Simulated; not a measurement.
An input meant for cis-PdMe2(SMe2)2 (C6H18PdS2) (charge 0, singlet; atoms displaced at random, 0.15 Å in each coordinate).

```yaml
crystal:
  periodic: [false, false, false]
  atoms:
    - {symbol: Pd, position_ang: [0.167923, 0.766854, 0.273535]}
    - {symbol: C, position_ang: [2.618142, 0.637513, -0.253633]}
    - {symbol: H, position_ang: [2.953165, 0.093715, 0.882777]}
    - {symbol: H, position_ang: [2.765225, 1.943365, -0.151873]}
    - {symbol: H, position_ang: [2.695451, 0.442754, -1.210723]}
    - {symbol: C, position_ang: [0.318403, 2.433910, 0.791059]}
    - {symbol: H, position_ang: [-0.244743, 2.925746, -0.110093]}
    - {symbol: H, position_ang: [1.294879, 2.654880, 0.975374]}
    - {symbol: H, position_ang: [-0.517608, 2.269453, 2.005847]}
    - {symbol: S, position_ang: [-2.105491, -0.057710, 0.466488]}
    - {symbol: C, position_ang: [-2.858733, 1.691058, 0.424172]}
    - {symbol: C, position_ang: [-2.082780, -0.741937, 1.920934]}
    - {symbol: H, position_ang: [-2.704516, 2.273225, 1.335453]}
    - {symbol: H, position_ang: [-3.826494, 1.485607, 0.721309]}
    - {symbol: H, position_ang: [-2.646824, 2.145739, -0.192851]}
    - {symbol: H, position_ang: [-1.692173, -0.262589, 2.782337]}
    - {symbol: H, position_ang: [-3.170179, -0.914824, 2.021448]}
    - {symbol: H, position_ang: [-1.508121, -1.575780, 1.679702]}
    - {symbol: S, position_ang: [0.487552, -1.715734, -0.371769]}
    - {symbol: C, position_ang: [2.350871, -2.508897, -0.600952]}
    - {symbol: C, position_ang: [-0.067319, -2.128934, -2.235439]}
    - {symbol: H, position_ang: [2.933765, -1.978609, -1.046290]}
    - {symbol: H, position_ang: [1.975067, -3.377350, -0.892897]}
    - {symbol: H, position_ang: [2.806080, -2.637694, 0.358591]}
    - {symbol: D, position_ang: [0.864968, -0.774157, -2.661700]}
    - {symbol: H, position_ang: [0.092256, -2.740863, -2.817938]}
    - {symbol: H, position_ang: [-1.133085, -1.225375, -2.490713]}
basis:
  gaussian: {orbitals: def2-mTZVPP}
hamiltonian: {xc: {name: wPBEh}}
scf: {omitted_lower_state_checks: [starts]}
```

```sh
$ dft run in.yaml --threads 4 --pin off --events-out ev --progress --plain --max-ram 9574MiB
```

Output, abridged:

```
Error: YAML parse error: error: line 28 column 16: `D` is not an element symbol (H … Og, case-exact)
26 |     - {symbol: H, position_ang: [1.975067, -3.377350, -0.892897]}
27 |     - {symbol: H, position_ang: [2.806080, -2.637694, 0.358591]}
28 |     - {symbol: D, position_ang: [0.864968, -0.774157, -2.661700]}
29 |     - {symbol: H, position_ang: [0.092256, -2.740863, -2.817938]}
30 |     - {symbol: H, position_ang: [-1.133085, -1.225375, -2.490713]}
```

In this input an element symbol is wrong. The program refused the input.

Timing: the calculation behind this (27 atoms in its input) lasted 0.05 s of wall time on 4 threads of Arm Neoverse V1. The host was shared with other jobs. The program was a development build.
